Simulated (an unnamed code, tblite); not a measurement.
Cost and result up the ladder for Ni(bpy)I2 (C10H8I2N2Ni) (23 atoms). The state is a singlet with charge 0. Geometry: PBE-D4/def2-SVP.

| atom | x (Å) | y (Å) | z (Å) |
| --- | --- | --- | --- |
| Ni1 | -1.0678 | -1.5961 | -1.1151 |
| N2 | 0.5222 | -0.5459 | -1.3008 |
| C3 | 1.3635 | -0.5284 | -2.3619 |
| C4 | 2.4279 | 0.3695 | -2.4646 |
| C5 | 2.6508 | 1.2955 | -1.4332 |
| C6 | 1.7809 | 1.2918 | -0.3392 |
| C7 | 0.7203 | 0.3713 | -0.3007 |
| C8 | -0.2754 | 0.2928 | 0.7652 |
| C9 | -0.2275 | 1.0282 | 1.9613 |
| C10 | -1.2213 | 0.8405 | 2.9259 |
| C11 | -2.2407 | -0.0876 | 2.6603 |
| C12 | -2.2398 | -0.7788 | 1.4470 |
| N13 | -1.2866 | -0.5956 | 0.5026 |
| H14 | 1.1664 | -1.2947 | -3.1286 |
| H15 | 3.0759 | 0.3309 | -3.3517 |
| H16 | 3.4834 | 2.0122 | -1.4833 |
| H17 | 1.9118 | 2.0090 | 0.4824 |
| H18 | 0.5953 | 1.7347 | 2.1355 |
| H19 | -1.1974 | 1.4033 | 3.8704 |
| H20 | -3.0447 | -0.2807 | 3.3847 |
| H21 | -3.0343 | -1.4931 | 1.1782 |
| I22 | -3.4460 | -2.3939 | -1.2777 |
| I23 | -0.4171 | -3.3849 | -2.7568 |

The unnamed code on 2 threads of AMD EPYC 7R13 on a shared host and a share (18 GiB) of an NVIDIA H100 80GB HBM3; xTB runs through tblite. Times are rough, summed over both states, and most runs start from the orbitals of an earlier one. No level here is sound enough to serve as a yardstick. The other state is a triplet at its own geometry.

In the def2 sets I takes a core potential; there is no spin–orbit coupling. The xTB rows come from tblite. LC-ωPBE has ω = 0.4 bohr⁻¹. Correlated methods freeze 25 core orbitals; core or outer-core shells of Ni, I are correlated, in sets that lack core-valence functions. Single mean-field runs in def2-TZVP are fitted with def2-universal-jkfit.

Run but left out: HF/STO-3G (singlet: restricted singlet, unstable in another Hartree–Fock run and untested here); HF/def2-TZVP, MP2/def2-TZVP (singlet: restricted singlet, unstable towards broken spin symmetry).

Correlated methods converge slowly with the basis.

xTB has no spin-polarisation term.

| level | functions | triplet − singlet (eV) | remarks |
| --- | --- | --- | --- |
| GFN1-xTB | 91 | 0.69 | – |
| ωB97M-V/def2-TZVP | 565 | -0.68 | restricted SCF unstable in HF (singlet) |
| PBE-D4/def2-TZVP | 565 | 0.15 | restricted SCF unstable in HF (singlet) |
| r2SCAN-D4/def2-TZVP (with forces) | 565 | -0.41 | restricted SCF unstable in HF (singlet) |
| LC-ωPBE/def2-TZVP | 565 | -0.48 | restricted SCF unstable in HF (singlet) |
| PBE0-D4/def2-TZVP (with forces) | 565 | -0.64 | restricted SCF unstable in HF (singlet) |
| GFN2-xTB | 83 | 0.40 | – |
| RPA@PBE/def2-TZVP | 565 | -0.12 | restricted SCF unstable in HF (singlet) |
| BLYP-D4/def2-TZVP | 565 | 0.06 | restricted SCF unstable in HF (singlet) |

(1) Estimate how long each takes.

Results:

(1) BLYP-D4/def2-TZVP 11 s; PBE-D4/def2-TZVP 11 s; PBE0-D4/def2-TZVP (with forces) 17 s; r2SCAN-D4/def2-TZVP (with forces) 17 s; LC-ωPBE/def2-TZVP 17 s; RPA@PBE/def2-TZVP 22 s; ωB97M-V/def2-TZVP 28 s. On shared hardware such times vary by a factor of up to 3.
